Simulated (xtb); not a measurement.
xtb input (GFN2-xTB):

```bash
xtb mol.xyz --gfn 2 --sp --chrg -1 --uhf 1
```
mol.xyz:
```
3

Cu    -0.32601261    -0.14402152    -0.24774018
O      1.05650955     0.35830251     0.78178674
H      1.00228917     1.31020413     0.93017126
```

From its output:

```
[ERROR] Program stopped due to fatal error
-3- Single point calculation terminated
-2- xtb_calculator_singlepoint: Electronic structure method terminated
-1- scf: Self consistent charge iterator did not converge
########################################################################
```

The run did not converge; its last values are not results.
